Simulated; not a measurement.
Reactions of `O[Si](O)(S)[TeH]`.

Calculated with an electronic-structure code (gas phase, PBE0-D4/def2-TZVP geometries, no zero-point term in ΔE). CCSD(T)/CBS is the MP2 limit (def2-TZVPP, def2-QZVPP) plus CCSD(T) − MP2 in def2-TZVPP, frozen cores. This one scheme is used for every species. Functionals use def2-TZVPP. def2 core potentials past Kr. For Se, Te outer-core shells are correlated without core-valence functions, which leaves a few kJ/mol of doubt a bond. Scalar relativity is left out up to krypton. One conformer a species, not always the lowest.

```tsv
reaction	CCSD(T)/CBS(def2) (eV)
`O[Si](O)(S)[TeH]` + `C#CN` → `NC#C[TeH]` + `O[SiH](O)S`	?
`O[Si](O)(S)[TeH]` + `BNC` → `BNC[TeH]` + `O[SiH](O)S`	?
`O[Si](O)(S)[TeH]` + `BCl` → `ClB[TeH]` + `O[SiH](O)S`	-0.01
`O[Si](O)(S)[TeH]` + `OB1N[SiH2]1` → `[TeH]B1N[SiH2]1` + `O[Si](O)(O)S`	-0.18
`O[Si](O)(S)[TeH]` + `C[CH2][AlH2]` → `C[CH2][AlH][TeH]` + `O[SiH](O)S`	-0.76
`O[Si](O)(S)[TeH]` + `CNCO` → `O[Si](O)(O)S` + `CNC[TeH]`	-0.89
`O[Si](O)(S)[TeH]` + `[SiH3][SeH]` → `[SeH][SiH2][TeH]` + `O[SiH](O)S`	-0.01
```

Question: Fill in the missing values. (An estimate is asked.)

Answer: Computed: `O[Si](O)(S)[TeH]` + `C#CN` → `NC#C[TeH]` + `O[SiH](O)S`: +0.84 eV; `O[Si](O)(S)[TeH]` + `BNC` → `BNC[TeH]` + `O[SiH](O)S`: +0.98 eV.

Largest T1 diagnostic: 0.014, for `ClB[TeH]`.

Wall times of runs on species here (4 to 11 atoms): PBE0-D4/def2-TZVPP single point (17 runs), 0.55 to 5 s each on 2 to 4 threads; CCSD(T)/def2-QZVPP single point (2 runs), 6.5 s to 2.9 min each on 2 threads. They ran on various AMD EPYC, Arm Neoverse and Intel Xeon processors (where recorded). Some hosts were shared, so the times are rough. The program was a development build.
